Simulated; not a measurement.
Valence configurations of the rutherfordium ion Rf2+ (all share [Rn]). All-electron calculation, scalar-relativistic Kohn-Sham, r2SCAN, spin-polarised, spherical densities, finite nucleus; open shells are filled with parallel spins first (spin-orbit coupling, left out, can overturn this in heavy ions); meta-GGA in the generalised Kohn-Sham scheme; Fermi nuclear charge, rms radius 5.95 fm (estimated from 0.836 A^(1/3) + 0.57 fm). Program: a radial shooting solver on a logarithmic mesh with Libxc functionals. Energies are relative to 5f14 7s2; eigenvalues in eV for spin up.

[
 {"valence": "5f14 7s2", "E (eV)": "0.000", "moment (Bohr magnetons)": "0", "e(5f)": "-36.854", "e(6d)": "-", "e(7p)": "-", "e(7s)": "-20.364"},
 {"valence": "5f14 6d0.5 7s1.5", "E (eV)": "0.900", "moment (Bohr magnetons)": "1", "e(5f)": "-35.935", "e(6d)": "-17.887", "e(7p)": "-", "e(7s)": "-20.387"},
 {"valence": "5f14 6d1 7s1", "E (eV)": "1.197", "moment (Bohr magnetons)": "2", "e(5f)": "-34.964", "e(6d)": "-17.647", "e(7p)": "-", "e(7s)": "-20.332"},
 {"valence": "5f14 7s1.5 7p0.5", "E (eV)": "3.630", "moment (Bohr magnetons)": "1", "e(5f)": "-37.794", "e(6d)": "-", "e(7p)": "-13.535", "e(7s)": "-21.338"},
 {"valence": "5f14 7s1 7p1", "E (eV)": "6.565", "moment (Bohr magnetons)": "2", "e(5f)": "-38.616", "e(6d)": "-", "e(7p)": "-14.278", "e(7s)": "-22.154"},
 {"valence": "5f13.5 6d0.5 7s2", "E (eV)": "9.783", "moment (Bohr magnetons)": "1", "e(5f)": "-39.959", "e(6d)": "-19.214", "e(7p)": "-", "e(7s)": "-21.029"},
 {"valence": "5f13.5 7s2 7p0.5", "E (eV)": "13.008", "moment (Bohr magnetons)": "1", "e(5f)": "-41.870", "e(6d)": "-", "e(7p)": "-13.888", "e(7s)": "-22.000"},
 {"valence": "5f14 7p2", "E (eV)": "14.260", "moment (Bohr magnetons)": "2", "e(5f)": "-40.375", "e(6d)": "-", "e(7p)": "-15.078", "e(7s)": "-"},
 {"valence": "5f13 6d1 7s2", "E (eV)": "20.296", "moment (Bohr magnetons)": "2", "e(5f)": "-43.049", "e(6d)": "-20.294", "e(7p)": "-", "e(7s)": "-21.629"},
 {"valence": "5f13 7s2 7p1", "E (eV)": "27.635", "moment (Bohr magnetons)": "2", "e(5f)": "-46.899", "e(6d)": "-", "e(7p)": "-15.051", "e(7s)": "-23.540"}
]

NIST lists [Rn] 5f14 7s2 as the ground configuration; this level of theory agrees among the configurations tried. The energies are those of spherical high-spin densities, not of single terms.

Cost: 10 timed runs behind this took 0.35 to 0.61 s of wall time each (median 0.38 s), on one thread (processor not recorded).
